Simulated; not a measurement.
The same path of C₃H₆OSi (11 atoms, charge 0, multiplicity 1) was run twice with different band settings. Lost on the way: C4–H10. Made: O5–H10.

All numbers below come from RKS B3LYP-D4/def2-SVP.

Relaxed end points:

```xyz
11
Properties=species:S:1:pos:R:3
Si -1.865 0.594 -0.132
C -0.073 0.045 -0.036
C 0.715 -0.748 0.725
C 1.855 -0.356 -0.182
O 0.911 0.470 -0.932
H -1.957 2.076 0.004
H -2.458 0.192 -1.438
H -2.596 -0.066 0.986
H 0.588 -1.383 1.597
H 2.285 -1.143 -0.824
H 2.659 0.262 0.253
```

```xyz
11
Properties=species:S:1:pos:R:3
Si -1.748 0.513 -0.210
C -0.008 0.046 0.144
C 0.818 -0.703 0.953
C 1.970 -0.657 0.144
O 1.159 0.354 -0.783
H -1.971 1.991 -0.240
H -2.228 -0.010 -1.532
H -2.555 -0.092 0.889
H 0.634 -1.194 1.909
H 1.052 -0.082 -1.651
H 2.942 -0.220 0.398
```

Common settings: movable images 5; climbing image yes; spring 5.0 eV/Å²; optimiser quadratic models (default); start path through a guess of the saddle point; iteration limit 60; end points relaxed.

| run | force threshold |
| --- | --- |
| 1 | 0.03 eV/Å |
| 2 | 0.2 eV/Å |

What does each run give, and how far can it be trusted?

Run 1: converged after 11 iterations, highest image 3.026 eV above the first end. Neighbouring images differ by up to 1.4 eV, so the band resolves the path poorly. A vibrational analysis at the climbing image gives one clearly imaginary mode, 1052i cm⁻¹: a first-order saddle point.
Run 2: converged after 7 iterations, highest image 3.035 eV above the first end. The threshold of 0.2 eV/Å is loose, so the images may lie well off the minimum-energy path. Neighbouring images differ by up to 1.4 eV, so the band resolves the path poorly. The order of the stationary point at the top wasn't checked.
The orbitals stay closed-shell, which can raise the energy where a bond breaks towards radicals; this wasn't checked here.

Wall-clock times: B3LYP-D4/def2-SVP relaxation (2 runs, 11 atoms), 14 to 22 s each; B3LYP-D4/def2-SVP vibrational analysis, 70 s; B3LYP-D4/def2-SVP path search (2 runs, 11 atoms), 63 to 90 s each. They ran on 2 threads of AMD EPYC 9R14 (Zen 4). Launch command: `dft run input.yaml --threads 2 --pin off --max-ram 3072MiB --backend cpu --events-out ev --progress --plain --runs-dir out`. Each time covers all that its run computed. The hosts were shared with other jobs. The program was a development build.
